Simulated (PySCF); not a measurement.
C2H2Cl, doublet, at a GFN2-xTB geometry.

Input for PySCF:
```python
from pyscf import gto, scf, dft

mol = gto.M(
    atom='''
C    -0.158121    0.849492    0.000224
C     0.972593    1.428190    0.015354
Cl   -0.339905   -0.957409   -0.006518
H    -1.134124    1.300848   -0.010446
H     2.025674    1.309009    0.027792
''',
    basis='3-21g',
    charge=0,
    spin=1,
    verbose=4,
)

mf = dft.UKS(mol)
mf.xc = 'pbe'
mf.kernel()
```

Q: What does this run give for the dipole moment, number of basis functions, <S^2>, total energy?

A: 
```json
{
 "dipole_moment": "1.52 D",
 "number_of_basis_functions": "35",
 "<S^2>": "0.758",
 "total_energy": "-534.555944 Ha"
}
```

These values belong to the state on which the SCF converged, which isn't shown to be the lowest.
